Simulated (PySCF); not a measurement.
## Spectroscopy problems

- shieldings: GIAO PBE0/pcSseg-1
- geometry: GFN2-xTB
- run in PySCF 2.14
- rapidly exchanging positions averaged, one computed conformer, no relativistic terms, no solvent

Scale: TMS for $^{1}$H and $^{13}$C (reference shieldings calculated alike). Where no couplings were computed, multiplicities follow the n + 1 count of equivalent neighbours, and m marks all less simple cases (inequivalent or close neighbours, rings, F or P nearby). Shifts are as computed. Against solution values, carbons near 30 ppm lie about +3 ppm off and those near 130 ppm about +5 ppm; carbons on Cl a further +6 ppm. Of 1211 compounds with measured shifts, 218 miss one by over three times the rms of a fit or turn the order of signals round; such compounds aren't used in these exercises. Carbons bonded to Cl come out too deshielded.

Task: C8H8ClN. $^{1}$H NMR (300 MHz, computed): δ 8.55 (s, 1H), 7.70 (d, 1H), 7.41 (d, 1H), 5.99 (m, 1H), 5.48 (m, 1H), 5.18 (m, 1H), 3.32 (d, 2H). $^{13}$C{$^{1}$H} NMR (computed): δ 161.0, 154.4, 148.7, 145.5, 139.5, 129.9, 120.1, 43.8. Give a structure.

Result: SMILES C=CCc1ccc(Cl)nc1. Rings plus π bonds: 5 (1 ring in the answer). 8 carbon signals for 8 carbons: no two carbons are equivalent. Carbon types of the structure: 2 × C, 4 × CH, 2 × CH2, which accounts for all hydrogens. δC 154.4: aromatic CH next to a ring nitrogen; the adjacent pyridine-type nitrogen withdraws density from it. δC 148.7: alkene CH; an sp2 carbon of a C=C bond. δC 120.1: terminal =CH2 carbon; an sp2 carbon of a C=C bond. δH 8.55: hydrogen on an aromatic CH next to a ring nitrogen; ring current plus the neighbouring ring nitrogen.

The data come from this structure; uniqueness wasn't tested.

Task: C10H8N2. $^{1}$H NMR (400 MHz, computed): δ 9.10 (d, 1H), 8.42 (d, 1H), 8.28 (m, 1H), 8.21 (m, 1H), 7.98 (m, 1H), 7.89 (m, 1H), 7.77 (d, 1H), 7.55 (m, 1H). $^{13}$C{$^{1}$H} NMR (computed): δ 164.3 (CH2), 154.4 (CH), 152.9 (C), 142.3 (CH), 140.7 (C), 133.1 (CH), 133.1 (C), 127.7 (CH), 127.2 (CH), 125.9 (CH). Identify the compound.

Result: SMILES C=Nc1cccc2cccnc12. The formula gives 8 degrees of unsaturation (2 rings in the answer). 10 carbon signals for 10 carbons: no two carbons are equivalent. Carbon types of the structure: 3 × C, 6 × CH, 1 × CH2, which accounts for all hydrogens. δC 164.3: C=N carbon. δC 154.4: aromatic CH next to a ring nitrogen; the adjacent pyridine-type nitrogen withdraws density from it. δC 152.9: aromatic carbon bearing nitrogen; the electronegative substituent deshields the carbon that carries it. δH 9.10: hydrogen on an aromatic CH next to a ring nitrogen; ring current plus the neighbouring ring nitrogen.

The data come from this structure; uniqueness wasn't tested.

Of two timed runs behind this (PBE0/pcSseg-1 NMR shielding; inputs of 18 to 20 atoms), the shorter took 46 s of wall time and the longer 77 s, on one thread (processor not recorded).
